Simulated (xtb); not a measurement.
FK, charge -2, singlet, at the geometry of the source list (GFN-xTB shapes and energies of metal compounds can be far from the true ones) (a state made from the parent by changing its charge); GFN0-xTB (xtb).

xtb was given this input:
```
$ xtb mol.xyz --gfn 0 --chrg -2 --uhf 0 --json

# file mol.xyz
2

K     -0.53980000    -0.44520000    -0.72920000
F      0.53980000     0.44520000     0.72920000
```

Output, abridged:

```
   ID    Z sym.   atoms
    1   19 K      1
    2    9 F      2

           -------------------------------------------------
          |                Calculation Setup                |
           -------------------------------------------------

           -------------------------------------------------
          |                 G F N 0 - x T B                 |
           -------------------------------------------------

          ...................................................
          :                      SETUP                      :
          :.................................................:
          :  # basis functions                   8          :
          :  # atomic orbitals                   8          :
          :  # shells                            4          :
          :  # electrons                        10          :
          :  electronic temp.          300.0000000     K    :
          :  accuracy                    1.0000000          :
          :  -> integral cutoff          0.2500000E+02      :
          :  -> integral neglect         0.1000000E-07      :
          ...................................................

         :::::::::::::::::::::::::::::::::::::::::::::::::::::
         ::                     SUMMARY                     ::
         :::::::::::::::::::::::::::::::::::::::::::::::::::::
         :: total energy              -5.569768784923 Eh    ::
         :: gradient norm              0.126069292056 Eh/a0 ::
         :: HOMO-LUMO gap              2.359092012284 eV    ::
         ::.................................................::
         :: H0 energy                 -4.471576736978 Eh    ::
         :: repulsion energy           0.007239949268 Eh    ::
         :: electrostat energy        -1.105265356263 Eh    ::
         :: -> Gsolv                   0.000000000000 Eh    ::
         ::    -> Gsasa                0.000000000000 Eh    ::
         ::    -> Gshift               0.000000000000 Eh    ::
         :: dispersion energy         -0.000166640950 Eh    ::
         :: short-range corr.          0.000000000000 Eh    ::
         :: add. restraining           0.000000000000 Eh    ::
         :: total charge              -2.000000000000 e     ::
         :::::::::::::::::::::::::::::::::::::::::::::::::::::

           -------------------------------------------------
          |                Property Printout                |
           -------------------------------------------------

    * Orbital Energies and Occupations

         #    Occupation            Energy/Eh            Energy/eV
      -------------------------------------------------------------
         1        2.0000           -0.7588068             -20.6482
         2        2.0000           -0.4339192             -11.8075
         3        2.0000           -0.4339192             -11.8075
         4        2.0000           -0.4338414             -11.8054
         5        2.0000           -0.1753018              -4.7702 (HOMO)
         6                         -0.0886068              -2.4111 (LUMO)
         7                         -0.0886068              -2.4111
         8                          0.0037029               0.1008
      -------------------------------------------------------------
                  HL-Gap            0.0866950 Eh            2.3591 eV
             Fermi-level            0.0000000 Eh            0.0000 eV

     #   Z          covCN         q      C6AA      α(0)
     1  19 K        0.587    -0.808   529.033    94.484
     2   9 F        0.587    -1.192    28.957     6.207

 Mol. C6AA /au·bohr⁶  :        704.051337
 Mol. C8AA /au·bohr⁸  :     109851.043302
 Mol. α(0) /au        :        100.690512

Wiberg/Mayer (AO) data.
largest (>0.10) Wiberg bond orders for each atom

 ---------------------------------------------------------------------------
     #   Z sym  total        # sym  WBO       # sym  WBO       # sym  WBO
 ---------------------------------------------------------------------------
     1  19 K    0.191 --     2 F    0.191
     2   9 F    0.191 --     1 K    0.191
 ---------------------------------------------------------------------------

 dipole moment from electron density (au)
     X       Y       Z
   2.2850   1.8845   3.0867  total (Debye):   10.873

           -------------------------------------------------
          | TOTAL ENERGY               -5.569768784923 Eh   |
          | GRADIENT NORM               0.126069292056 Eh/α |
          | HOMO-LUMO GAP               2.359092012284 eV   |
           -------------------------------------------------

normal termination of xtb
```
